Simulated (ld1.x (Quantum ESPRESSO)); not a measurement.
PBEsol ultrasoft dataset for Ta (Z = 73), scalar-relativistic all-electron reference.

Input for ld1.x (Quantum ESPRESSO) 7.5:

```
&input
   title='Ta', zed=73., rel=1, dft='PBESOL', iswitch=3,
   config='[Xe] 4f14 5d3 6s0 6p0',
   nld=4, rlderiv=3.25, eminld=-9.0, emaxld=5.0, deld=0.04
 /
 &inputp
   pseudotype=3, tm=.true., lloc=-1, rcloc=2.10,
   nlcc=.true., new_core_ps=.true., rcore=0.65,
   which_augfun='PSQ', rmatch_augfun=0.75,
   file_pseudopw='Ta.UPF', file_wfcaegen='ae.wfc', file_wfcncgen='nc.wfc', file_beta='beta', file_chi='chi', file_wfcusgen='us.wfc'
 /
8
5S  1  0   2.00   0.00  1.60  1.80  0.0
6S  2  0   0.00   0.00  1.60  1.80  0.0
5P  2  1   6.00   0.00  1.95  2.20  0.0
6P  3  1   0.00   0.00  1.95  2.20  0.0
5D  3  2   3.00   0.00  2.25  3.00  0.0
5D  3  2   0.00  -0.35  2.25  3.00  0.0
4F  4  3  14.00   0.00  0.70  0.75  0.0
4F  4  3   0.00  -2.15  0.70  0.75  0.0
 &test
   configts(1)='4f14 5s2 5p6 5d3 6s0 6p0'
 /
```

Command:

```bash
ld1.x < Ta.in > Ta.out
```

Output (shortened: banner, matrices, multipoles, cross overlaps and the repeated all-electron block are left out):

```
[... start of the log left out ...]
     s(5P/5P) =  1.000000  <r> =   1.2912  <r2> =    1.8914  r(max) =   1.1298
     s(4D/4D) =  1.000000  <r> =   0.5232  <r2> =    0.3174  r(max) =   0.4593
     s(4F/4F) =  1.000000  <r> =   0.6392  <r2> =    0.5202  r(max) =   0.4424
     s(5D/5D) =  1.000000  <r> =   1.9801  <r2> =    4.6116  r(max) =   1.5443
     s(6S/6S) =  1.000000  <r> =   2.8791  <r2> =    9.2895  r(max) =   2.5460
     s(6P/6P) =  1.000000  <r> =   3.6203  <r2> =   14.7055  r(max) =   3.2286

     ------------------------ End of All-electron run ------------------------

     --------------------- Generating US pseudopotential ---------------------

      Generating local potential from pseudized AE potential:
      Matching radius rcloc =   2.1000

      Local pseudo, rcloc= 2.085 Estimated cut-off energy=     5.40 Ry

      Computing core charge for nlcc:

       r > 0.65 : true rho core
      Core charge pseudized with two Bessel functions
      Integrated core pseudo-charge :  27.27
      Wfc-us  5S rcutus= 1.794  Estimated cut-off energy=    17.24 Ry
      Wfc-us  6S rcutus= 1.794  Estimated cut-off energy=    34.95 Ry
      Wfc-us  5P rcutus= 2.191  Estimated cut-off energy=    18.06 Ry
      Wfc-us  6P rcutus= 2.191  Estimated cut-off energy=    33.95 Ry
      Wfc-us  5D rcutus= 3.033  Estimated cut-off energy=    12.98 Ry
      Wfc-us  5D rcutus= 3.033  Estimated cut-off energy=    23.10 Ry
      Wfc-us  4F rcutus= 0.748  Estimated cut-off energy=   280.82 Ry
      Wfc-us  4F rcutus= 0.748  Estimated cut-off energy=   285.04 Ry

 %%%%%%%%%%%%%%%%%%%%%%%%%%%%%%%%%%%%%%%%%%%%%%%%%%%%%%%%%%%%%%%%%%%%%%%%%%%%%%
     Error in routine find_q (1):
     problem finding q
 %%%%%%%%%%%%%%%%%%%%%%%%%%%%%%%%%%%%%%%%%%%%%%%%%%%%%%%%%%%%%%%%%%%%%%%%%%%%%%

     stopping ...
```

The run stopped because no Bessel wave vectors were found that match the logarithmic derivative at the chosen radius.

The run took about 0.24 s on one core of a shared server CPU.
